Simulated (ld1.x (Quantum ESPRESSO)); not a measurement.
# How hard is this promethium (Pm) TM potential?

ld1.x (Quantum ESPRESSO) 7.5 input, shortened:

```
&input
   title='Pm', zed=61., rel=1, dft='PBESOL', iswitch=3,
   config='[Xe] 4f5 5d0 6s1.5 6p0'
 /
 &inputp
   pseudotype=2, tm=.true., lloc=0,
   nlcc=.true., new_core_ps=.true.
 /
4
5P  2  1   6.00   0.00  2.55  2.55  0.0
5D  3  2   0.00   0.00  2.80  2.80  0.0
4F  4  3   5.00   0.00  1.00  1.00  0.0
5S  1  0   2.00   0.00  1.80  1.80  0.0
 &test
   configts(1)='4f5 5s2 5p6 5d0 6s1.5 6p0'
 /
```

Occupied shells without a wave of their own: 6s. They enter only through the test configuration that unscreens the potential, and ld1.x also counts them in the model core charge.

The pseudo-atom Hamiltonian at the reference potential is diagonalised in spherical Bessel functions j_l(qr) that vanish at 20 bohr, with q² up to the cutoff. All-electron valence levels (Ry): 5p -1.8800, 6p -0.2319, 5d -0.3257, 4f -0.3715, 5s -3.2927, 6s -0.4316.

Q: How do the lowest levels (Ry) of each channel move with the cutoff, and are there ghosts?

A:

```csv
cutoff (Ry),p #1,p #2,p #3,d #1,f #1,f #2,s #1,s #2,Σ f·Δε (mRy)
8,-1.8432,-0.2282,-0.0361,-0.3001,0.0119,0.1079,-3.0237,-0.4137,2720.7
18,-1.8792,-0.2332,-0.0376,-0.3256,0.0118,0.1075,-3.2678,-0.4401,1976.3
35,-1.8800,-0.2339,-0.0379,-0.3257,0.0118,0.1074,-3.2825,-0.4431,1937.5
55,-1.8800,-0.2340,-0.0379,-0.3257,0.0118,0.1074,-3.2921,-0.4441,1916.8
90,-1.8800,-0.2340,-0.0379,-0.3257,0.0118,0.1071,-3.2927,-0.4442,1915.2
140,-1.8800,-0.2340,-0.0379,-0.3257,0.0114,0.1047,-3.2928,-0.4442,1913.2
230,-1.8800,-0.2340,-0.0379,-0.3257,-0.3319,0.0128,-3.2928,-0.4442,196.6
400,-1.8800,-0.2340,-0.0379,-0.3257,-0.3712,0.0127,-3.2928,-0.4442,0.0
```

Result: no extra level below or beside the all-electron valence levels (p, d, f, s tested); 10 mRy is reached at 300 Ry and 1 mRy at over 300 Ry.

ld1.x takes every shell without a wave as core, so the model core holds the 6s electrons as well and exchange and correlation see them twice. This cancels in the reference configuration, but the file is broken for other ones, and its errors say nothing about a proper core correction. Its largest configuration-test error is -1338 meV.

Time and hardware: the calculation behind this took 2.5 s (wall time) on one thread (processor not recorded).
